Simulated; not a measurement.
Values are calculated unless marked as measured or tabulated.
All-electron atom: Lv XXXIII in [Xe] 4f14 5d(3/2: 4, 5/2: 5) 5f(5/2: 6, 7/2: 0) 6s1 (not the ground configuration). Level of theory: Dirac Kohn-Sham, relativistic LDA (MacDonald-Vosko exchange, VWN5 correlation), spin-unpolarised, spherical densities, finite nucleus; Fermi nuclear charge, rms radius 6.12 fm (estimated from 0.836 A^(1/3) + 0.57 fm) (a radial shooting solver on a logarithmic mesh with Libxc functionals).

Radial electron density D(r) = 4 pi r^2 rho(r):

```
   r/bohr * D(r) (the largest magnitude, 241, reaches the edge; | marks zero)
 0.001921 |                                  *
   0.0022 |                                     *
 0.002521 |                                        *
 0.002888 |                                           *
 0.003309 |                                              *
 0.003791 |                                               *
 0.004343 |                                                 *
 0.004976 |                                                 *
 0.005701 |                                                 *
 0.006531 |                                                *
 0.007483 |                                              *
 0.008573 |                                            *
 0.009822 |                                          *
  0.01125 |                                        *
  0.01289 |                                        *
  0.01477 |                                         *
  0.01692 |                                           *
  0.01939 |                                              *
  0.02221 |                                                 *
  0.02545 |                                                    *
  0.02916 |                                                     *
  0.03314 |                                                    *
  0.03796 |                                                 *
  0.04349 |                                              *
  0.04983 |                                            *
  0.05709 |                                             *
  0.06541 |                                                *
  0.07494 |                                                    *
  0.08585 |                                                      *
  0.09836 |                                                   *
   0.1127 |                                             *
   0.1291 |                                       *
   0.1479 |                                     *
   0.1695 |                                       *
   0.1942 |                                          *
   0.2224 |                                        *
   0.2548 |                                  *
    0.292 |                         *
   0.3345 |                   *
   0.3832 |                *
   0.4391 |                *
    0.503 |              *
   0.5717 |           *
    0.655 |       *
   0.7504 |   *
   0.8597 | *
    0.985 |*
    1.128 *
    1.293 *
    1.481 *
    1.697 *
```

D(r) has 4 maxima, at r = 0.00502, 0.0289, 0.0845, 0.200 bohr, and minima at 0.0128, 0.0510, 0.147 bohr, inside which lie 2.31, 10.47, 30.35 electrons.

Time and hardware: the run behind this took 0.22 s (wall time) on one thread (processor not recorded).
